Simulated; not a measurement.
Energy profile

The step: C₂H₈OSi (CC[SiH2]O) → SiH₂O ([O][SiH2]) + C₂H₆ (CC); bonds formed: C2–H5; bonds broken: Si1–C2, O4–H5 (atoms numbered as in the saddle structure below).

Si1  (-1.297, 0.104, 1.015)
C2  (0.598, -0.246, 0.186)
C3  (0.792, 0.028, -1.297)
O4  (-0.977, 1.612, 1.314)
H5  (0.101, 0.882, 0.722)
H6  (-1.409, -0.901, 2.106)
H7  (-2.138, -0.339, -0.132)
H8  (1.522, -0.160, 0.768)
H9  (0.292, -1.293, 0.363)
H10  (-0.147, -0.084, -1.844)
H11  (1.522, -0.650, -1.742)
H12  (1.142, 1.049, -1.458)
(Å)

Electronic energies by CCSD(T) at an estimated basis limit (MP2 extrapolated from triple and quadruple zeta, plus CCSD(T) − MP2 in triple zeta), on PBE0-D4/def2-TZVP structures; C$_{2}$H$_{8}$OSi, singlet; no counterpoise correction. Program: an electronic-structure code. Basis: def2-TZVPP and def2-QZVPP. Cores are frozen in the correlated methods. Extrapolation: Hartree–Fock as exp(−7.88 √X), correlation as X^−2.97.

Question: Give the profile in kcal/mol, counted from the start structure. (To be estimated.)

Answer: The calculation gives:
```tsv
point	kcal/mol
start structure	0.00
saddle	68.65
end structure	41.82
separated: SiH$_{2}$O (linked as [O][SiH2]; Si1, O4, H6, H7; singlet) + C$_{2}$H$_{6}$ (linked as [CH3][CH3]; C2, C3, H5, H8, H9, H10, H11, H12; singlet)	43.93
```

T1 diagnostic: at most 0.023.

For scale, one of the runs: CCSD(T)/def2-TZVPP, 247 basis functions, launched by `dft run in.yaml --threads 4 --pin off --events-out ev --progress --plain --max-ram 9574MiB`. The run took 2.1 min on 4 CPU threads of an Intel Xeon Platinum 8175M (shared host), with 5.1 GiB of host memory at its peak.
